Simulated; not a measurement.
Species: U6+. Configuration: [Rn].

Method: Dirac Kohn-Sham, PBE, spin-unpolarised, spherical densities, point nucleus; computed with a radial shooting solver on a logarithmic mesh with Libxc functionals.

Energy parts (eV):
part                       energy
total                  -763994.51
kinetic                 937779.48
electron-nucleus      -1967209.97
Hartree                 278387.52
exchange-correlation    -12951.54

Orbitals (lengths in bohr, moments of r in powers of bohr; r(90%) holds 90 % of the orbital's charge):
orbital  occ.  eigenvalue (eV)  r(90%)   <1/r>      <r^2>
1s1/2       2        -115910.0  0.0253   123.1  0.0002613
2s1/2       2        -21707.84  0.0894   31.09   0.003852
2p1/2       2        -20928.44  0.0775   30.96   0.002656
2p3/2       4        -17098.82  0.0910   22.79   0.003822
3s1/2       2        -5536.922   0.217   11.30    0.02492
3p1/2       2        -5184.092   0.209   11.19    0.02241
3p3/2       4        -4301.658   0.235   9.030    0.02853
3d3/2       4        -3745.588   0.210   8.933    0.02141
3d5/2       6        -3566.703   0.217   8.497    0.02304
4s1/2       2        -1467.441   0.458   4.842     0.1156
4p1/2       2        -1308.750   0.462   4.726     0.1154
4p3/2       4        -1078.586   0.513   3.984     0.1430
4d3/2       4        -826.6518   0.521   3.803     0.1424
4d5/2       6        -784.3445   0.536   3.651     0.1512
4f5/2       6        -453.4692   0.546   3.384     0.1450
4f7/2       8        -442.4388   0.553   3.327     0.1494
5s1/2       2        -384.0759   0.939   2.151     0.4955
5p1/2       2        -322.4135   0.984   2.039     0.5380
5p3/2       4        -267.4623    1.09   1.768     0.6634
5d3/2       4        -176.8619    1.24   1.555     0.8293
5d5/2       6        -168.5320    1.28   1.500     0.8803
6s1/2       2        -114.1374    1.96  0.9612      2.164
6p1/2       2         -94.4502    2.14  0.8764      2.556
6p3/2       4         -82.9197    2.36  0.7762      3.124

The highest occupied level is 6p3/2 at -82.920 eV. For comparison, the ionisation energy in NIST's Atomic Spectra Database is 89 eV (theoretical). In exact Kohn-Sham theory the highest level is minus the ionisation energy, but local and semilocal functionals leave it too shallow, through self-interaction and a potential that decays too fast; potentials with the right tail come closer. Summed over all electrons, <r^2> = 40.29 bohr^2, which gives a Langevin (diamagnetic) susceptibility term of -31.9 x 10^-6 cm^3/mol.

The run behind this took 0.24 s of wall time on one thread (processor not recorded).
